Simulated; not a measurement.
A set of 12 reactions (redistribution), with CCSD(T)/CBS values in kJ/mol:

| reaction | ΔE |
| --- | --- |
| `C[SiH2][AsH2]` + `[SiH3][SeH]` → `[AsH3]` + `C[SiH2][SiH2][SeH]` | 25.7 |
| `C[NH][GeH2][Cl]` + `C[CH2][SnH2][F]` → `C[NH][GeH3]` + `C[CH2][SnH]([F])[Cl]` | -14.4 |
| `CO[SiH](C)S` + `FB(S)Cl` → `CO[SiH2]S` + `CSB(F)Cl` | 64.0 |
| `CC[Si]O[SiH3]` + `CO[Si](O)(O)O` → `CC[Si]O` + `CO[Si](O)(O)O[SiH3]` | -18.0 |
| `B[Si](O)(F)Cl` + `BCBO` → `B[Si](O)(O)F` + `BCBCl` | 35.4 |
| `O[Si](O)(O)O[SiH2]F` + `OC(F)[TeH]` → `O[Si](O)(O)[TeH]` + `OC(F)O[SiH2]F` | 66.4 |
| `SB[SiH2][SeH]` + `OPS` → `OP[SiH2][SeH]` + `SBS` | -60.1 |
| `O[SiH]([SiH3])O[SiH3]` + `CB(C)[SiH3]` → `CB([SiH3])[SiH3]` + `C[SiH](O)O[SiH3]` | -2.9 |
| `F[SiH2]N[SiH2]Cl` + `O[SiH](O)C#C[SiH3]` → `[SiH3]C#C[SiH2]Cl` + `O[SiH](O)N[SiH2]F` | -7.1 |
| `C[S][Mg][F]` + `F[SiH](F)[SeH]` → `C[S][MgH]` + `F[Si](F)(F)[SeH]` | 30.9 |
| `CO[SiH2][O][GeH3]` + `[OH][Cd][OH]` → `O[SiH2][O][GeH3]` + `C[O][Cd][OH]` | 8.4 |
| `C[SiH2]BO[SiH3]` + `B[Si](C)(N)O` → `BB[SiH2]C` + `C[Si](N)(O)O[SiH3]` | -49.2 |

Computed with an electronic-structure code on PBE0-D4/def2-TZVP structures; ΔE is electronic, products minus reactants. CCSD(T)/CBS adds triple-zeta CCSD(T) − MP2 to the extrapolated MP2 energy (def2 sets, frozen cores). This one scheme is used for every species. DFT in def2-TZVPP. def2 core potentials past Kr. For As, Cd, Ge, Mg, Se, Sn, Te outer-core shells are correlated without core-valence functions, which leaves a few kJ/mol of doubt a bond. Scalar relativity is left out up to krypton. Each species was taken in one conformer, which may not be the lowest.

(1) Give the mean, mean absolute and largest difference (level minus CCSD(T)/CBS, kJ/mol) for: PBE0-D4, ωB97X-V, ωB97M-V, PBE, r2SCAN, MP2/def2-TZVPP, SCS-MP2/def2-TZVPP, CCSD/def2-TZVPP, CCSD(T)/def2-TZVPP, HF/def2-QZVPP, MP2/def2-QZVPP, SCS-MP2/def2-QZVPP, HF/CBS(def2), CCSD/CBS(def2). (Estimate.)

The largest T1 diagnostic in the set is 0.017, for `C[O][Cd][OH]` (customary mark 0.02).

CCSD(T)/CBS is a level of theory with its own doubt, and the functionals carry their triple-zeta basis error, so these figures describe this set and don't rank the functionals.

## Answers

(1) The program gave:
```json
{"level": "PBE0-D4", "mean": "-1.4", "mean absolute": "4.3", "largest": "-14.8"}
{"level": "ωB97X-V", "mean": "-1.3", "mean absolute": "3.2", "largest": "-11.8"}
{"level": "ωB97M-V", "mean": "-1.0", "mean absolute": "3.2", "largest": "-8.2"}
{"level": "PBE", "mean": "-0.2", "mean absolute": "5.3", "largest": "-13.9"}
{"level": "r2SCAN", "mean": "-2.2", "mean absolute": "3.9", "largest": "-12.6"}
{"level": "MP2/def2-TZVPP", "mean": "0.0", "mean absolute": "2.5", "largest": "6.4"}
{"level": "SCS-MP2/def2-TZVPP", "mean": "0.3", "mean absolute": "2.7", "largest": "6.8"}
{"level": "CCSD/def2-TZVPP", "mean": "-0.9", "mean absolute": "2.6", "largest": "-8.5"}
{"level": "CCSD(T)/def2-TZVPP", "mean": "-0.8", "mean absolute": "2.6", "largest": "-8.2"}
{"level": "HF/def2-QZVPP", "mean": "-1.9", "mean absolute": "4.4", "largest": "-12.3"}
{"level": "MP2/def2-QZVPP", "mean": "0.6", "mean absolute": "1.8", "largest": "5.8"}
{"level": "SCS-MP2/def2-QZVPP", "mean": "0.8", "mean absolute": "2.1", "largest": "5.1"}
{"level": "HF/CBS(def2)", "mean": "-1.9", "mean absolute": "4.4", "largest": "-11.9"}
{"level": "CCSD/CBS(def2)", "mean": "-0.1", "mean absolute": "0.6", "largest": "-1.6"}
```

Wall-clock times of runs on species here (4 to 15 atoms): PBE0-D4/def2-TZVPP single point (48 runs), 0.35 to 20 s each on 2 to 4 threads, plus one NVIDIA H100 GPU for 9 of the runs; B97M-V/def2-TZVPP single point (37 runs), 1 to 22 s each on 2 to 4 threads, plus one NVIDIA H100 GPU for 3 of the runs; wB97M-V/def2-TZVPP single point (48 runs), 1.1 to 26 s each on 2 to 4 threads, plus one NVIDIA H100 GPU for 9 of the runs; CCSD(T)/def2-QZVPP single point (4 runs), 14 s to 2.5 min each on 2 threads, plus one NVIDIA H100 GPU for 3 of the runs; PBE0-D4/def2-TZVP relaxation (48 runs), 1.4 s to 3.6 min each on 2 to 4 threads, plus one NVIDIA H100 GPU for 13 of the runs; PBE0-D4/def2-TZVP vibrational analysis (36 runs), 4.7 s to 5.9 min each on 2 to 4 threads, plus one NVIDIA H100 GPU for 4 of the runs. They ran on various AMD EPYC, Arm Neoverse and Intel Xeon processors (where recorded). Some hosts and some GPUs were shared, so the times are rough. The program was a development build.
